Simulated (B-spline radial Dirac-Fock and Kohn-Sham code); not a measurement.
## Lv 5p1/2: cross section and angular parameters

System: the Lv atom, configuration [Rn] 5f14 6d10 7s2 7p4 (predicted ground configuration); threshold 838.1 eV (orbital energy of the model). Calculated with an atomic code on a B-spline grid, using Dirac-Hartree-Slater photoionisation with a Latter tail; cross sections with all multipoles, angular parameters from the dipole term and its interference with E2.

For linearly polarised light dσ/dΩ = σ/(4π) [1 + β P₂(cos θ) + (δ + γ cos²θ) sin θ cos φ], with θ from the polarisation vector and φ the angle between the beam and the projection of the electron momentum on the plane normal to the polarisation.

```
hν (eV)  σ (kb)       β      γ       δ
   1000    28.6   1.334  0.456   0.013
   1200    15.6   0.701  0.118   0.053
   1320    11.7   0.427  0.068   0.060
 1486.9    8.47   0.162  0.152   0.054
   1720    6.08   0.002  0.457   0.029
   1740    5.94  -0.001  0.489   0.026
   2580       ?       ?      ?       ?
   2590    3.33   0.437  1.473  -0.072
   2610    3.30   0.451  1.483  -0.073
   2630    3.27   0.465  1.492  -0.074
   3590    2.52   1.007  1.507  -0.092
   4760    1.96   1.342  1.158  -0.085
   6160    1.49   1.526  0.750  -0.072
   7110    1.27   1.592  0.539  -0.064
 9251.7   0.921   1.667  0.236  -0.051
  15000   0.457   1.701  0.070  -0.035
```

Problem. Give the values at 2580 eV.

Solution. σ = 3.34 kb, β = 0.430, γ = 1.468, δ = -0.071.
